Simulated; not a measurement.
Calculation: CAM-B3LYP-D3(BJ)/def2-SVPD // PBE0-D3(BJ)/def2-SVP. Isolated molecules, 0 K electronic values unless said otherwise.

Reference species: B12 (quasi-planar) (neutral, multiplicity 1).

| Property | Value |
|---|---|
| HOMO | -8.41 eV |
| dipole moment | 1.91 D |
| LUMO | -2.45 eV |
| HOMO–LUMO gap | 5.96 eV |

Changed species: B24 double ring.

Problem. Predict the effect on the HOMO, dipole moment, LUMO and HOMO–LUMO gap.

Solution. the HOMO goes up by 1.61 eV, to -6.80 eV; the dipole moment falls by 1.91 D, to 0.00 D; the LUMO decreases by 0.82 eV, to -3.27 eV; the HOMO–LUMO gap falls by 2.43 eV, to 3.53 eV.
